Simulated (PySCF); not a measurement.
BO, charge +3, singlet, geometry from GFN2-xTB of the parent state (a state made from the parent by changing its charge); PySCF with TPSS/def2-TZVP.

Here is a job for PySCF.
```python
from pyscf import gto, scf, dft

mol = gto.Mole()
mol.atom = '''
    B    -0.00000000   -0.00000000   -0.70456544
    O     0.00000000    0.00000000    0.44035340
'''
mol.basis = 'def2-tzvp'
mol.charge = 3
mol.verbose = 4
mol.build()

mf = dft.RKS(mol)
mf.xc = 'tpss'
mf.kernel()
```

The log (banner, timings and long lists left out):

```
PySCF version 2.14.0

[INPUT] verbose = 4
[INPUT] num. atoms = 2
[INPUT] num. electrons = 10
[INPUT] charge = 3
[INPUT] spin (= nelec alpha-beta = 2S) = 0
[INPUT] symmetry False subgroup None
[INPUT] Mole.unit = angstrom
[INPUT] Symbol           X                Y                Z      unit          X                Y                Z       unit  Magmom
[INPUT]  1 B      0.000000000000   0.000000000000  -0.704565440000 AA    0.000000000000   0.000000000000  -1.331435718434 Bohr   0.0
[INPUT]  2 O      0.000000000000   0.000000000000   0.440353400000 AA    0.000000000000   0.000000000000   0.832147324021 Bohr   0.0

nuclear repulsion = 18.4878505770767
number of shells = 22
number of NR pGTOs = 92
number of NR cGTOs = 62
basis = def2-tzvp
ecp = {}

******** <class 'pyscf.dft.rks.RKS'> ********
method = RKS
initial guess = minao
damping factor = 0
level_shift factor = 0
DIIS = <class 'pyscf.scf.diis.CDIIS'>
diis_start_cycle = 1
diis_space = 8
diis_damp = 0
SCF conv_tol = 1e-09
SCF conv_tol_grad = None
SCF max_cycles = 50
direct_scf = True
direct_scf_tol = 1e-13
XC library pyscf.dft.libxc version 7.1.2
    S. Lehtola, C. Steigemann, M. J. T. Oliveira, and M. A. L. Marques,  SoftwareX 7, 1–5 (2018)
XC functionals = tpss
    J. Tao, J. P. Perdew, V. N. Staroverov, and G. E. Scuseria,  Phys. Rev. Lett. 91, 146401 (2003)
    J. P. Perdew, J. Tao, V. N. Staroverov, and G. E. Scuseria,  J. Chem. Phys. 120, 6898 (2004)
    J. Tao, J. P. Perdew, V. N. Staroverov, and G. E. Scuseria,  Phys. Rev. Lett. 91, 146401 (2003)
    J. P. Perdew, J. Tao, V. N. Staroverov, and G. E. Scuseria,  J. Chem. Phys. 120, 6898 (2004)
radial grids:
    Treutler-Ahlrichs [JCP 102, 346 (1995); DOI:10.1063/1.469408] (M4) radial grids

becke partition: Becke, JCP 88, 2547 (1988); DOI:10.1063/1.454033
pruning grids: <function nwchem_prune>
grids dens level: 3
symmetrized grids: False
atomic radii adjust function: <function treutler_atomic_radii_adjust>
small_rho_cutoff = 0
Set gradient conv threshold to 3.16228e-05
Initial guess from minao.
tot grids = 28128
init E= -100.259143193529

WARN: HOMO -0.4881068837769 == LUMO -0.488106883776899

cycle= 1 E= -97.2046791096237  delta_E= 3.05  |g|= 0.562  |ddm|=  1.8
  HOMO = -1.74637428404341  LUMO = -1.72969033155807  gap/eV = 0.45399
cycle= 2 E= -97.2739189234199  delta_E= -0.0692  |g|= 0.305  |ddm|= 1.46
  HOMO = -1.64219648441421  LUMO = -1.63103695494443  gap/eV = 0.30367
cycle= 3 E= -97.2840752770462  delta_E= -0.0102  |g|= 0.158  |ddm|= 1.42
  HOMO = -1.64864849710327  LUMO = -1.64210870598037  gap/eV = 0.17796
cycle= 4 E= -97.285367734997  delta_E= -0.00129  |g|= 0.123  |ddm|=  1.4
  HOMO = -1.65003006304244  LUMO = -1.6464751234208  gap/eV = 0.09673
cycle= 5 E= -97.2858486524747  delta_E= -0.000481  |g|= 0.107  |ddm|=  1.4
  HOMO = -1.64337422583849  LUMO = -1.64216686768344  gap/eV = 0.03285
cycle= 6 E= -97.2863889285982  delta_E= -0.00054  |g|= 0.0926  |ddm|=  1.4
  HOMO = -1.6472629952322  LUMO = -1.64414763966243  gap/eV = 0.08477
cycle= 7 E= -97.2860095779213  delta_E= 0.000379  |g|= 0.104  |ddm|=  1.4
  HOMO = -1.64701407987182  LUMO = -1.64411484128511  gap/eV = 0.07889
cycle= 8 E= -97.2860375328714  delta_E= -2.8e-05  |g|= 0.103  |ddm|= 0.118
  HOMO = -1.64575346710164  LUMO = -1.64408538445234  gap/eV = 0.04539
cycle= 9 E= -97.2861962766806  delta_E= -0.000159  |g|= 0.0977  |ddm|= 0.285
  HOMO = -1.64742161005734  LUMO = -1.64292413726671  gap/eV = 0.12238
cycle= 10 E= -97.2858241187999  delta_E= 0.000372  |g|= 0.112  |ddm|=  1.4
  HOMO = -1.64743304061077  LUMO = -1.64298492233125  gap/eV = 0.12104
cycle= 11 E= -97.2858322603959  delta_E= -8.14e-06  |g|= 0.112  |ddm|= 0.036
  HOMO = -1.64759571588856  LUMO = -1.64274785825703  gap/eV = 0.13192
cycle= 12 E= -97.2857762505999  delta_E= 5.6e-05  |g|= 0.114  |ddm|= 0.00622
  HOMO = -1.64693330088295  LUMO = -1.64420579209538  gap/eV = 0.07422
cycle= 13 E= -97.2860387614691  delta_E= -0.000263  |g|= 0.103  |ddm|=  1.4
  HOMO = -1.64929630453374  LUMO = -1.64336124821719  gap/eV = 0.16150
cycle= 14 E= -97.2855573929053  delta_E= 0.000481  |g|= 0.119  |ddm|= 0.0167
  HOMO = -1.6495386606308  LUMO = -1.64224084222371  gap/eV = 0.19858
cycle= 15 E= -97.2853774813765  delta_E= 0.00018  |g|= 0.125  |ddm|= 0.0123
  HOMO = -1.65495441052592  LUMO = -1.63898626719926  gap/eV = 0.43452
cycle= 16 E= -97.2838105859809  delta_E= 0.00157  |g|= 0.165  |ddm|=  1.4
  HOMO = -1.65534694725469  LUMO = -1.63923952231121  gap/eV = 0.43831
cycle= 17 E= -97.2837555132951  delta_E= 5.51e-05  |g|= 0.166  |ddm|= 0.0136
  HOMO = -1.65247457868475  LUMO = -1.64209390517844  gap/eV = 0.28247
cycle= 18 E= -97.2848148617609  delta_E= -0.00106  |g|= 0.139  |ddm|= 0.0606
  HOMO = -1.65720280946958  LUMO = -1.63836212341435  gap/eV = 0.51268
cycle= 19 E= -97.283123011084  delta_E= 0.00169  |g|= 0.179  |ddm|= 0.0432
  HOMO = -1.64941314936102  LUMO = -1.64545725335454  gap/eV = 0.10765
cycle= 20 E= -97.2858323235084  delta_E= -0.00271  |g|= 0.109  |ddm|= 0.0301
  HOMO = -1.65461505985028  LUMO = -1.63917838859771  gap/eV = 0.42005
cycle= 21 E= -97.2839289547647  delta_E= 0.0019  |g|= 0.162  |ddm|=  1.4
  HOMO = -1.65635499610592  LUMO = -1.637442021087  gap/eV = 0.51465
cycle= 22 E= -97.2831977930638  delta_E= 0.000731  |g|= 0.179  |ddm|= 0.00608
  HOMO = -1.65394498213148  LUMO = -1.63965006281653  gap/eV = 0.38898
cycle= 23 E= -97.2841631235984  delta_E= -0.000965  |g|= 0.157  |ddm|= 0.00823
  HOMO = -1.65130643509553  LUMO = -1.64224133506973  gap/eV = 0.24667
cycle= 24 E= -97.2851014254564  delta_E= -0.000938  |g|= 0.132  |ddm|= 0.00966
  HOMO = -1.64925707059873  LUMO = -1.64428762285259  gap/eV = 0.13523
cycle= 25 E= -97.285723042708  delta_E= -0.000622  |g|= 0.113  |ddm|= 0.0106
  HOMO = -1.65494899989091  LUMO = -1.63903610776914  gap/eV = 0.43301
cycle= 26 E= -97.2838205997106  delta_E= 0.0019  |g|= 0.165  |ddm|=  1.4
  HOMO = -1.65614674389794  LUMO = -1.63795662832517  gap/eV = 0.49498
cycle= 27 E= -97.28333732098  delta_E= 0.000483  |g|= 0.175  |ddm|= 0.0041
  HOMO = -1.6563234209577  LUMO = -1.63778289382929  gap/eV = 0.50451
cycle= 28 E= -97.2832608286341  delta_E= 7.65e-05  |g|= 0.177  |ddm|= 0.000693
  HOMO = -1.65666262153157  LUMO = -1.6374803926948  gap/eV = 0.52198
cycle= 29 E= -97.2831178244626  delta_E= 0.000143  |g|= 0.18  |ddm|= 0.0012
  HOMO = -1.64939363693958  LUMO = -1.64405947887987  gap/eV = 0.14515
cycle= 30 E= -97.2856784611325  delta_E= -0.00256  |g|= 0.114  |ddm|= 0.0287
  HOMO = -1.6473396330317  LUMO = -1.64604481789516  gap/eV = 0.03523
cycle= 31 E= -97.2861764582895  delta_E= -0.000498  |g|= 0.097  |ddm|= 0.255
  HOMO = -1.65470800643116  LUMO = -1.63870253248565  gap/eV = 0.43553
cycle= 32 E= -97.28382225652  delta_E= 0.00235  |g|= 0.165  |ddm|= 1.38
  HOMO = -1.6557118819985  LUMO = -1.63777238275786  gap/eV = 0.48816
cycle= 33 E= -97.283413851805  delta_E= 0.000408  |g|= 0.174  |ddm|= 0.00493
  HOMO = -1.65541154936829  LUMO = -1.63804464141503  gap/eV = 0.47258
cycle= 34 E= -97.2835373632443  delta_E= -0.000124  |g|= 0.172  |ddm|= 0.00256
  HOMO = -1.65187678707825  LUMO = -1.64140881030123  gap/eV = 0.28485
cycle= 35 E= -97.2848675863787  delta_E= -0.00133  |g|= 0.139  |ddm|= 0.0132

WARN: HOMO -1.6472342648455 == LUMO -1.64651337570247

cycle= 36 E= -97.2862582519797  delta_E= -0.00139  |g|= 0.0931  |ddm|= 0.0363
  HOMO = -1.64822722040869  LUMO = -1.64525946348557  gap/eV = 0.08076
cycle= 37 E= -97.2859908179299  delta_E= 0.000267  |g|= 0.104  |ddm|= 0.0498
  HOMO = -1.65664723061301  LUMO = -1.63750765543276  gap/eV = 0.52081
cycle= 38 E= -97.2831377457375  delta_E= 0.00285  |g|= 0.18  |ddm|=  1.4
  HOMO = -1.65659645876232  LUMO = -1.637553292852  gap/eV = 0.51819
cycle= 39 E= -97.2831593356951  delta_E= -2.16e-05  |g|= 0.179  |ddm|= 0.000177
  HOMO = -1.65560199700468  LUMO = -1.63847033473691  gap/eV = 0.46618
cycle= 40 E= -97.2835748930702  delta_E= -0.000416  |g|= 0.17  |ddm|= 0.00347
  HOMO = -1.65497851050736  LUMO = -1.63847848624906  gap/eV = 0.44899
cycle= 41 E= -97.2837306362896  delta_E= -0.000156  |g|= 0.167  |ddm|= 0.041
  HOMO = -1.65160591520709  LUMO = -1.64168003632431  gap/eV = 0.27010
cycle= 42 E= -97.2849700908353  delta_E= -0.00124  |g|= 0.136  |ddm|= 0.0127
  HOMO = -1.64849050644373  LUMO = -1.64461461410343  gap/eV = 0.10547
cycle= 43 E= -97.285878159607  delta_E= -0.000908  |g|= 0.108  |ddm|= 1.39
  HOMO = -1.6548470932326  LUMO = -1.63865670427511  gap/eV = 0.44056
cycle= 44 E= -97.2837851050383  delta_E= 0.00209  |g|= 0.166  |ddm|= 0.0929
  HOMO = -1.64869391638635  LUMO = -1.64450897022716  gap/eV = 0.11388
cycle= 45 E= -97.2858304531376  delta_E= -0.00205  |g|= 0.109  |ddm|= 1.39
  HOMO = -1.65641931508432  LUMO = -1.63765719035988  gap/eV = 0.51054
cycle= 46 E= -97.2832199198889  delta_E= 0.00261  |g|= 0.178  |ddm|= 1.39
  HOMO = -1.65644040357129  LUMO = -1.63780846088644  gap/eV = 0.50700
cycle= 47 E= -97.2832270952783  delta_E= -7.18e-06  |g|= 0.178  |ddm|= 0.0205
  HOMO = -1.65281137257797  LUMO = -1.64082441567589  gap/eV = 0.32618
cycle= 48 E= -97.2845953672572  delta_E= -0.00137  |g|= 0.146  |ddm|= 0.0675
  HOMO = -1.65068976662158  LUMO = -1.64274908188657  gap/eV = 0.21608
cycle= 49 E= -97.2852790780824  delta_E= -0.000684  |g|= 0.127  |ddm|= 0.0372
  HOMO = -1.65489654289107  LUMO = -1.6381398523054  gap/eV = 0.45597
cycle= 50 E= -97.2836824029832  delta_E= 0.0016  |g|= 0.169  |ddm|= 1.39
SCF not converged.
SCF energy = -97.2836824029832
```

Convergence was not reached.
